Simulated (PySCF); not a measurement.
Cu(CNMe)H: computed shieldings and shifts

Cu(CNMe)H, C2H4CuN, point group C3v.

Geometry:
```json
{"atom": "Cu1", "x (Å)": "-0.008", "y (Å)": "0.012", "z (Å)": "-2.774"}
{"atom": "C2", "x (Å)": "-0.005", "y (Å)": "0.005", "z (Å)": "-0.916"}
{"atom": "N3", "x (Å)": "0.001", "y (Å)": "-0.002", "z (Å)": "0.250"}
{"atom": "C4", "x (Å)": "0.005", "y (Å)": "-0.007", "z (Å)": "1.656"}
{"atom": "H5", "x (Å)": "0.289", "y (Å)": "0.986", "z (Å)": "2.033"}
{"atom": "H6", "x (Å)": "0.724", "y (Å)": "-0.751", "z (Å)": "2.027"}
{"atom": "H7", "x (Å)": "-0.997", "y (Å)": "-0.259", "z (Å)": "2.032"}
{"atom": "H8", "x (Å)": "-0.009", "y (Å)": "0.017", "z (Å)": "-4.308"}
```

GIAO calculations in PySCF 2.14.0 with density-fitted response routines on the PBE0-D3(BJ)/def2-SVP structure: isolated species, non-relativistic, equivalent atoms averaged; basis pcSseg-1 (pcSseg-2 on Cu).

**Question.** Give the isotropic shieldings (ppm) with B3LYP, PBE, PBE0.

**Answer.** 
| atoms | environment | B3LYP | PBE | PBE0 |
| --- | --- | --- | --- | --- |
| Cu1 | Cu bonded to C, H | 987 | 744 | 1032 |
| N3 | nitrogen bonded to 2 C | 104.2 | 114.8 | 106.6 |
| C2 | carbon bonded to Cu, N | 34.2 | 44.4 | 38.0 |
| C4 | carbon bonded to N, 3 H | 153.6 | 154.6 | 158.6 |
| H5/H6/H7 | hydrogen on a carbon bonded to N | 28.19 | 28.04 | 28.07 |
| H8 | hydrogen on a Cu bonded to C | 30.50 | 30.68 | 30.25 |
| HOMO–LUMO gap (eV) | – | 4.75 | 3.16 | 5.10 |

**Question.** And the chemical shifts, against references computed in the same way?

**Answer.** 
```tsv
atoms	nucleus, reference	B3LYP	PBE	PBE0
N3	¹⁵N, NH3	159.4	150.3	159.1
C2	¹³C, TMS	145.1	135.6	146.4
C4	¹³C, TMS	25.6	25.4	25.8
H5/H6/H7	¹H, TMS	3.20	3.15	3.20
H8	¹H, TMS	0.88	0.52	1.02
```

**Question.** Which part of the shielding of Cu1 depends on the functional?

**Answer.** Diamagnetic: B3LYP 2403, PBE 2402, PBE0 2404 ppm; paramagnetic: B3LYP -1416, PBE -1658, PBE0 -1371 ppm. The diamagnetic part, set mainly by inner electrons, hardly moves; the paramagnetic part goes with low-lying magnetically allowed excitations and carries the spread.

**Question.** What couplings does PBE/pcJ-1 (pcSseg-1 on Cu) give?

**Answer.** ¹J(C4,H5) = 137.4, ¹J(C2,N3) = -25.6, ¹J(N3,C4) = -14.2, ²J(C2,H8) = 64.2, ²J(H5,H6) = -14.4, ²J(C2,C4) = -3.5, ²J(N3,H5) = 2.3, ³J(N3,H8) = -6.0, ³J(C2,H5) = 3.2 Hz (averaged over equivalent pairs; isotopes ¹³C, ¹H, ¹⁵N).

Experimental scales use liquid or dissolved standards, which lie at an offset from isolated NH3 (liquid NH3: subtract about 20 ppm). Unscaled 15N shifts of sp2 nitrogen come out 20 to 40 ppm too high even then.

Wall-clock times with 8 atoms in the input: B3LYP/pcSseg-1 Cu:pcSseg-2 NMR shielding, 9.4 s; PBE0/pcSseg-1 Cu:pcSseg-2 NMR shielding, 12 s; PBE/pcSseg-1 Cu:pcSseg-2 NMR shielding, 18 s; PBE/pcJ-1 Cu:pcSseg-1 indirect spin-spin coupling, 21 s. They ran on one thread (processor not recorded). This isn't a like-for-like benchmark.
